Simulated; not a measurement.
Candidate structures and what became of them. Hexafluorodisilane, drawn as F[Si](F)(F)[Si](F)(F)F. Multiplicity 1 throughout.

Atoms are numbered as in this geometry, which each start damages in one way:

```xyz
8

F      1.9078    -0.2976    -1.2278
Si     1.1150    -0.0630     0.1202
F      1.7705     1.2355     0.7442
F      1.6069    -1.2409     1.0548
Si    -1.1140     0.0612    -0.1222
F     -1.6106     1.2485    -1.0424
F     -1.7697    -1.2322    -0.7557
F     -1.9059     0.2885     1.2289
```
Charge 0, spin multiplicity 1.

Method: PBE/def2-TZVP, restricted.

|  | start | first stationary point | final structure | point group | ΔE (kcal/mol) |
|---|---|---|---|---|---|
| A | bond Si2-F3 stretched by 0.9 A | minimum | same bonds | D3d | 0.0 |
| B | bond Si2-Si5 stretched by 0.9 A | minimum | same bonds | D3d | 0.0 |
| C | positions of Si5 and F7 exchanged | very flat minimum | complex of F4Si + F2Si (closest contact F···F 3.0 Å), F[Si](F)(F)F.F[Si]F | C1 | 27.2 |
| D | all coordinates scaled by 0.88 | minimum | same bonds | D3d | 0.0 |

ΔE is the electronic energy of the final structure above the lowest one found. Bonds are judged by distance (1.2 times the sum of covalent radii, 1.32 for bridging hydrogen, 1.5 where pieces are held stiffly; atoms across a flat four-ring of two O, N, S or halogen bridges, and doubly bridged s-block atoms, are not joined). An optimiser finds the nearest stationary point, so a lower structure may exist.
C: Distances between the pieces and their soft modes are only loosely converged.
